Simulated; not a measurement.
Program: an electronic-structure code.

Input file:

```yaml
accuracy: low
crystal:
  lattice:
    - [5.374012, 0.0, 0.0]
    - [2.687006, 4.654031, 0.0]
    - [0.0, 0.0, 19.387862]
  atoms:
    - { symbol: Rh, position: [0.1666667, 0.1666667, 0.0515787] }
    - { symbol: Rh, position: [0.6666667, 0.1666667, 0.0515787] }
    - { symbol: Rh, position: [0.1666667, 0.6666667, 0.0515787] }
    - { symbol: Rh, position: [0.6666667, 0.6666667, 0.0515787] }
    - { symbol: Rh, position: [-0.1666667, 0.3333333, 0.1647387] }
    - { symbol: Rh, position: [0.3333333, 0.3333333, 0.1647387] }
    - { symbol: Rh, position: [-0.1666667, 0.8333333, 0.1647387] }
    - { symbol: Rh, position: [0.3333333, 0.8333333, 0.1647387] }
    - { symbol: Rh, position: [0.0, 0.0, 0.2778987] }
    - { symbol: Rh, position: [0.5, 0.0, 0.2778987] }
    - { symbol: Rh, position: [0.0, 0.5, 0.2778987] }
    - { symbol: Rh, position: [0.5, 0.5, 0.2778987] }
    - { symbol: C, position: [0.0062155, 0.0089082, 0.5680545] }
    - { symbol: O, position: [-0.2289165, 0.2035086, 0.5732123] }
    - { symbol: O, position: [0.2413475, -0.1856922, 0.5732123] }
basis:
  ecutwfc: 420.0
kpoints:
  mp_grid: { grid: [3, 3, 1] }
hamiltonian:
  xc: pbe
  dispersion: d3bj
scf:
  occupations: { method: fermi_dirac, width: 0.05 }
  lower_state_search: "off"
  max_iter: 84
md:
  timestep: 1
  n_steps: 25
  ensemble: nve
  initial_velocities: zero
  seed: 77590
  initial_site_velocities:
    - { site: 12, velocity: [0.0, 0.0, -0.025646] }
    - { site: 13, velocity: [0.0, 0.0, -0.025646] }
    - { site: 14, velocity: [0.0, 0.0, -0.025646] }
  constraints: [{ sites: [0, 1, 2, 3] }]
  temperature_schedule: [{ n_steps: 10, end_temperature: 100.0 }]
```

Launched with:

```bash
$ dft run input.yaml --threads 4 --pin off --max-ram 10240MiB --backend cpu --events-out ev --progress --plain --runs-dir out
```

Problem. Does this input run?

Solution. The input was rejected before any iteration.

```
Error: invalid value for `md.temperature_schedule`: only applies to ensemble: nvt_langevin, nvt_nose_hoover or npt_langevin, whose set-point it moves — drop it or switch ensemble
```

Time and hardware: the PBE-D3(BJ) dynamics run behind this (15 atoms in its input) lasted 0.06 s of wall time on 4 threads of Arm Neoverse V1, with a peak memory of 0.093 GiB. The host was shared, so the time is rough. The program was a development build.
